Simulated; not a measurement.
`[CH3][In]([F])[TeH]` and `[CH3][In]([F])[SeH]` differ in one atom or group.

PBE0-D4/def2-TZVP geometries, multiplicity 1. Each molecule was computed in one conformer, which needn't be the lowest.

Elements past krypton have def2 core potentials. Scalar relativity is left out up to krypton.

| property | `[CH3][In]([F])[TeH]` |
| --- | --- |
| HOMO–LUMO gap (PBE0/def2-TZVPP) / eV | 5.40 |
| HOMO energy (PBE0/def2-TZVPP) / eV | -6.84 |
| HOMO–LUMO gap (ωB97M-V/def2-TZVPP) / eV | 9.14 |
| HOMO–LUMO gap (B3LYP/def2-TZVPP) / eV | 4.90 |
| HOMO energy (ωB97M-V/def2-TZVPP) / eV | -8.89 |
| size of the dipole moment (B3LYP/def2-TZVPP) / D | 3.13 |

Question: What does the change do to each property? (Best estimate.)

Answer: Computed: 
```csv
property,`[CH3][In]([F])[SeH]`,shift
HOMO–LUMO gap (PBE0/def2-TZVPP) / eV,6.02,0.62
HOMO energy (PBE0/def2-TZVPP) / eV,-7.32,-0.48
HOMO–LUMO gap (ωB97M-V/def2-TZVPP) / eV,9.79,0.65
HOMO–LUMO gap (B3LYP/def2-TZVPP) / eV,5.47,0.57
HOMO energy (ωB97M-V/def2-TZVPP) / eV,-9.47,-0.58
size of the dipole moment (B3LYP/def2-TZVPP) / D,2.99,-0.14
```

With PBE0 the HOMO falls by 0.48 eV and the LUMO rises by 0.14 eV, so the gap widens by about 0.62 eV. PBE moves the HOMO by -0.37 eV and ωB97M-V by -0.58 eV. Dipoles are sizes alone; their direction can turn.

B3LYP here is the variant with VWN-RPA as its local correlation; programs differ in this.

Spin–orbit coupling is left out; it splits and shifts lone-pair levels of the heavy atoms by tenths of an eV.

Positive LUMOs are unbound, so they and the gaps depend on the basis.

Wall times of runs on species here (8 atoms): PBE0-D4/def2-TZVPP single point (2 runs), 3.1 to 3.3 s each; B97M-V/def2-TZVPP single point (2 runs), 9 to 10 s each; wB97M-V/def2-TZVPP single point (2 runs), 12 s each; PBE0-D4/def2-TZVP relaxation (2 runs), 29 to 33 s each; PBE0-D4/def2-TZVP vibrational analysis (2 runs), 1.9 min each. They ran on 4 threads (processor not recorded). The program was a development build.
